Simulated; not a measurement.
Gas-phase electronic energies from the program, PBE0-D4/def2-TZVP geometries. CCSD(T)/CBS adds triple-zeta CCSD(T) − MP2 to the extrapolated MP2 energy (def2 sets, frozen cores). Functionals use def2-TZVPP. One conformer a species, not always the lowest.

`[AlH2][NH][SiH2]O[SiH3]` + `CC[SiH2]O` → `O[SiH2][SiH2]O[SiH3]` + `CC[NH][AlH2]`  (redistribution)

| level | ΔE (kcal/mol) | difference from CCSD(T)/CBS |
| --- | --- | --- |
| revPBE-D4 | 31.9 | -6.6 |
| r2SCAN0-D4 | 38.1 | -0.4 |
| CAM-B3LYP-D4 | 37.3 | -1.2 |
| ωB97X-V | 36.5 | -2.0 |
| revPBE | 32.1 | -6.4 |
| r2SCAN | 36.9 | -1.6 |
| PBE0 | 34.7 | -3.8 |
| r2SCAN0 | 38.2 | -0.3 |
| BHLYP | 38.7 | 0.2 |
| CAM-B3LYP | 37.6 | -0.9 |
| RPA@PBE/def2-TZVPP | 36.6 | -1.9 |
| HF/def2-SVP | 37.7 | -0.8 |
| CCSD/def2-SVP | 34.5 | -4.0 |
| HF/def2-TZVPP | 40.7 | 2.2 |
| CCSD(T)/def2-TZVPP | 38.1 | -0.4 |
| MP2/CBS(def2) | 41.2 | 2.7 |
| CCSD(T)/CBS | 38.5 | 0 |

Largest T1 diagnostic among the species: 0.012.

From BLYP to BHLYP (50 % exact exchange), in def2-TZVPP and without D4, ΔE moves by +4.5 kcal/mol. Leaving LDA and LC-ωPBE aside and taking each functional with its dispersion term where it has one, the values, not all of them listed here, spread over 7.3 kcal/mol, from revPBE-D4 to ωB97M-V.

CCSD(T)/CBS has its own doubt, a few kJ/mol and more with outer-core shells, so smaller differences from it don't rank the levels.

Wall times of runs on species here (12 to 13 atoms): revPBE-D4/def2-TZVPP single point (4 runs), 1 to 3.1 s each; CCSD(T)/def2-TZVPP single point (4 runs), 39 s to 10 min each. They ran on 2 to 4 threads of Arm Neoverse V1 or Intel Xeon Platinum 8581C (where recorded). Some hosts were shared, so the times are rough. The program was a development build.
